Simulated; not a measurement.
Reactions of `CCCCCCCC`.

Gas-phase electronic energies from the program, PBE0-D4/def2-TZVP geometries. CBS: MP2 limit from def2 TZ/QZ plus the TZ coupled-cluster correction, frozen cores. This one scheme is used for every species. For Br, Ga outer-core shells are correlated without core-valence functions, which leaves a few kJ/mol of doubt a bond. Scalar relativity is left out up to krypton. Each species was taken in one conformer, which may not be the lowest.

(1) Order these by ΔE at CCSD(T)/CBS, lowest first. (Estimate.)
A. `CCCCCCCC` + `CCC#N` → `CCCCCCCC#N` + `CCC`
B. `CCCCCCCC` + HBr → `CCCBr` + `CCCCC`
C. `CCCCCCCC` + NH₃ → `CCCCN` + `CCCC`
D. `CCCCCCCC` + `[BH2][GaH][OH]` → `[BH2][GaH][O]CC` + `CCCCCC`
E. `CCCCCCCC` + `CBr` → `CCCCCCCBr` + `CC`

Largest T1 diagnostic: 0.015, for `[BH2][GaH][OH]`.

Results:

(1) E (-11.4 kJ/mol), A (-2.9 kJ/mol), B (+6.2 kJ/mol), C (+36.9 kJ/mol), D (+45.3 kJ/mol).

Wall-clock times of runs on species here: PBE0-D4/def2-TZVP vibrational analysis (8 runs), 3.5 s to 3.1 min each. They ran on 2 to 4 threads of various AMD EPYC and Arm Neoverse processors (where recorded). Some shared hosts; development build.
